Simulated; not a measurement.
Reaction (ligand exchange at a B–C bond): `CCB(S)S` + HCl → `SB(S)Cl` + `CC`

Program: an electronic-structure code. Geometries: PBE0-D4/def2-TZVP. ΔE: electronic, gas phase. CBS: MP2 limit from def2 TZ/QZ plus the TZ coupled-cluster correction, frozen cores. This one scheme is used for every species. DFT in def2-TZVPP. B3LYP here is the variant with VWN-RPA as its local correlation; programs differ in this. Each species was taken in one conformer, which may not be the lowest.

```
             level  ΔE (kJ/mol)  difference from CCSD(T)/CBS
       LDA (SPW92)        -73.4                          0.7
         revPBE-D4        -77.6                         -3.5
           BLYP-D4        -79.8                         -5.7
         r2SCAN-D4        -80.8                         -6.7
            B97M-V        -81.4                         -7.3
          B3LYP-D4        -78.9                         -4.8
        r2SCAN0-D4        -79.1                         -5.0
           ωB97X-V        -76.6                         -2.5
            B2PLYP        -82.3                         -8.2
              BLYP        -87.6                        -13.5
      MP2/def2-SVP        -86.4                        -12.3
     HF/def2-TZVPP        -84.6                        -10.5
    MP2/def2-TZVPP        -77.6                         -3.5
    MP2/def2-QZVPP        -77.9                         -3.8
SCS-MP2/def2-QZVPP        -78.8                         -4.7
    CCSD/CBS(def2)        -74.2                         -0.1
       CCSD(T)/CBS        -74.1                            0
```

Largest T1 diagnostic among the species: 0.013.

At CCSD(T), def2-SVP lies −9.1 kJ/mol from the extrapolated value and def2-TZVPP +0.8 kJ/mol. The D4 term adds +6.0 kJ/mol with B3LYP and +3.7 kJ/mol with PBE0; it sums over pairs of atoms, weighted by their polarisabilities, and B3LYP, whose exchange is more repulsive, gets the larger term.

CCSD(T)/CBS has its own doubt, a few kJ/mol and more with outer-core shells, so smaller differences from it don't rank the levels.

Wall-clock times of runs on species here (2 to 12 atoms): CCSD(T)/def2-SVP single point (4 runs), 0.1 to 6 s each on 2 to 4 threads; PBE-D4/def2-TZVPP single point (4 runs), 0.25 to 3.3 s each on 2 to 4 threads; r2SCAN0-D4/def2-TZVPP single point (4 runs), 0.55 to 7.5 s each on 2 to 4 threads; wB97X-V/def2-TZVPP single point (4 runs), 0.6 to 10 s each on 2 to 4 threads; CCSD(T)/def2-TZVPP single point (4 runs), 0.25 s to 3.6 min each on 2 to 4 threads; CCSD(T)/def2-QZVPP single point (2 runs), 0.95 s to 4.8 min each on 2 threads. The processor was Arm Neoverse V1 (where recorded). Some hosts were shared with other jobs. The program was a development build.
